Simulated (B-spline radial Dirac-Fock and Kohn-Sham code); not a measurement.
**Form factor and incoherent scattering function of Ge²⁺**

System: germanium as Ge²⁺ in the configuration 1s2 2s2 2p6 3s2 3p6 3d9 4s2 4p1 (an excited configuration).

Input file task.json (cfg lists n, l and occupation; rrms is the nuclear radius in fm):

```json
{"items": [{
  "Z": 32,
  "q": 2,
  "cfg": [[1, 0, 2], [2, 0, 2], [2, 1, 6], [3, 0, 2], [3, 1, 6], [3, 2, 9], [4, 0, 2], [4, 1, 1]],
  "A": 74,
  "rrms": 4.0742,
  "do": ["scatter"],
  "s": [0.0, 0.1, 0.12, 0.15, 0.18, 0.22, 0.27, 0.33, 0.4, 0.49, 0.59, 0.72, 0.88, 1.07, 1.31, 1.6, 1.95, 2.38, 2.9, 3.54, 4.31, 5.26, 6.41],
  "pz": [0, 0.1, 0.2, 0.3, 0.4, 0.5, 0.6, 0.8, 1.0, 1.2, 1.4, 1.6, 1.8, 2.0, 2.5, 3.0, 4.0, 5.0, 7.0, 10.0, 15.0, 20.0, 30.0, 40.0, 60.0, 100.0],
  "hv_scatter": [1000, 2000, 5000, 17479.3, 50000, 100000, 200000, 500000]
}]}
```

Launch: `python xray_run.py task.json out`

The computed values come from a radial atomic solver: configuration-average Dirac-Fock orbitals. f₀ is the Fourier transform of the spherical electron density, S the Waller-Hartree incoherent function, and s = sin θ/λ.

```tsv
s (Å⁻¹)	f₀	S
0	30.000	0.000
0.1	28.454	1.872
0.12	27.863	2.496
0.15	26.886	3.435
0.18	25.854	4.328
0.22	24.463	5.423
0.27	22.777	6.674
0.33	20.876	8.093
0.4	18.814	9.691
0.49	16.378	11.616
0.59	13.978	13.528
0.72	11.428	15.680
0.88	9.188	17.890
1.07	7.548	19.949
1.31	6.385	21.839
1.6	5.497	23.454
1.95	4.582	24.879
2.38	3.551	26.151
2.9	2.579	27.178
3.54	1.845	27.946
4.31	1.410	28.500
5.26	1.158	28.948
6.41	0.966	29.322
```

f₀ starts at the number of electrons, 30, and has fallen to half at s ≈ 0.55 Å⁻¹. The sum of ⟨r²⟩ over the electrons is 23.17 bohr².
